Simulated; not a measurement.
Coupled-cluster diagnostics for [closo-2-CB4 (H on C)]- (CH₅B₄⁻).

Geometry of the singlet (B3LYP-D4/def2-SVPD):

Cartesian coordinates in Å:
```
C 0.2051 0.0403 0.8455
B 0.2946 -0.8272 -0.6280
B 1.0827 0.6087 -0.3089
B -1.0911 -0.6105 0.2752
B -0.5674 0.7734 -0.4952
H 0.4615 0.0902 1.9088
H 0.7208 -1.8295 -1.1394
H 2.1359 1.1810 -0.3697
H -2.0425 -1.1627 0.7552
H -1.1996 1.7362 -0.8437
```

Correlated methods freeze 5 core orbitals.

Estimate the CCSD(T) correlation energy, the shares of MP2 and (T), T1 and the reference's ⟨S²⟩ for: charge -1, singlet, own geometry in def2-TZVPPD; and the rough time on 4 threads of Intel Xeon Platinum 8488C on a shared host.


```tsv
state	basis	correlation (eV)	MP2 share (%)	(T) share (%)	T1	⟨S²⟩ (pure)	wall time
charge -1, singlet, own geometry	def2-TZVPPD	-18.919	91.4	5.4	0.013	0.00 (0.00)	3.9 min
```
Customary marks for T1 are 0.02 (closed shells), 0.045 (open shells) and about 0.05 (3d metals). T1 stays under 0.02 throughout.
